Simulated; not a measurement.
Task: The mean radii <r> (bohr) of the occupied orbitals of an atom or ion are listed with their occupations. Method: scalar-relativistic Kohn-Sham, r2SCAN, spin-polarised, spherical densities, finite nucleus; meta-GGA in the generalised Kohn-Sham scheme; Fermi nuclear charge, rms radius of each element as measured or else 0.836 A^(1/3) + 0.57 fm; computed with a radial shooting solver on a logarithmic mesh with Libxc functionals.

| orbital | occ. | <r> |
|---|---|---|
| 1s up | 1 | 0.01388 |
| 1s down | 1 | 0.01388 |
| 2s up | 1 | 0.05825 |
| 2s down | 1 | 0.05824 |
| 2p up | 3 | 0.05411 |
| 2p down | 3 | 0.05411 |
| 3s up | 1 | 0.1500 |
| 3s down | 1 | 0.1500 |
| 3p up | 3 | 0.1540 |
| 3p down | 3 | 0.1540 |
| 3d up | 5 | 0.1400 |
| 3d down | 5 | 0.1400 |
| 4s up | 1 | 0.3241 |
| 4s down | 1 | 0.3241 |
| 4p up | 3 | 0.3474 |
| 4p down | 3 | 0.3472 |
| 4d up | 5 | 0.3590 |
| 4d down | 5 | 0.3585 |
| 4f up | 7 | 0.3518 |
| 4f down | 7 | 0.3508 |
| 5s up | 1 | 0.6383 |
| 5s down | 1 | 0.6356 |
| 5p up | 3 | 0.6913 |

Name the element and its charge. Open shells, if any, are filled with parallel spins first.

Result: Z = 91, protactinium, charge +26: Pa26+ in [Kr] 4d10 4f14 5s2 5p3. The 1s radius gives Z: for a bare nucleus <r> = (2 gamma + 1)/(2Z) with gamma = sqrt(1 - (Z/c)^2), 0.01371 bohr for Z = 91, and screening makes it slightly larger (0.01388 here). The occupations add up to 65, and the charge is Z minus that.

The run behind this took 0.26 s of wall time on one thread (processor not recorded).
